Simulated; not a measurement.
All-electron atom: Lr LXIV in [Kr] 4d4.

All-electron calculation, non-relativistic Kohn-Sham, PBE, spin-polarised, spherical densities, point nucleus; open shells are filled with parallel spins first (spin-orbit coupling, left out, can overturn this in heavy ions); relativity is left out, which matters for an element this heavy. Program: a radial shooting solver on a logarithmic mesh with Libxc functionals.

Energy parts (Ry):
part                        energy
total                  -60586.4349
kinetic                 60581.7372
electron-nucleus      -131321.5066
Hartree                 10891.6573
exchange-correlation     -738.3229

Orbitals (lengths in bohr, moments of r in powers of bohr):
orbital  occ.  eigenvalue (Ry)       <r^4>
1s up       1        -9607.082   2.078e-07
1s down     1        -9607.068   2.078e-07
2s up       1        -1927.400  0.00003173
2s down     1        -1926.789  0.00003173
2p up       3        -1880.182  0.00001954
2p down     3        -1879.708  0.00001953
3s up       1        -691.9471   0.0009154
3s down     1        -691.5900   0.0009122
3p up       3        -669.3924   0.0007793
3p down     3        -669.0595   0.0007767
3d up       5        -628.1538   0.0004777
3d down     5        -627.6966   0.0004767
4s up       1        -340.1369     0.01156
4s down     1        -338.9511     0.01162
4p up       3        -329.5798     0.01106
4p down     3        -328.3680     0.01111
4d up       4        -310.8413    0.009587
4d down     0        -309.5752    0.009635

The highest occupied level is 4d up at -4229.2 eV. The electron density at the nucleus is 7.923e+05 e/bohr^3. Virial ratio -V/T = 2.00008. Spin moment in Bohr magnetons: 4. For comparison, the ionisation energy in NIST's Atomic Spectra Database is 4360 eV (theoretical). In exact Kohn-Sham theory the highest level is minus the ionisation energy, but local and semilocal functionals leave it too shallow, through self-interaction and a potential that decays too fast; potentials with the right tail come closer.

Timing: the calculation behind this took 0.13 s (wall time) on one thread (processor not recorded).
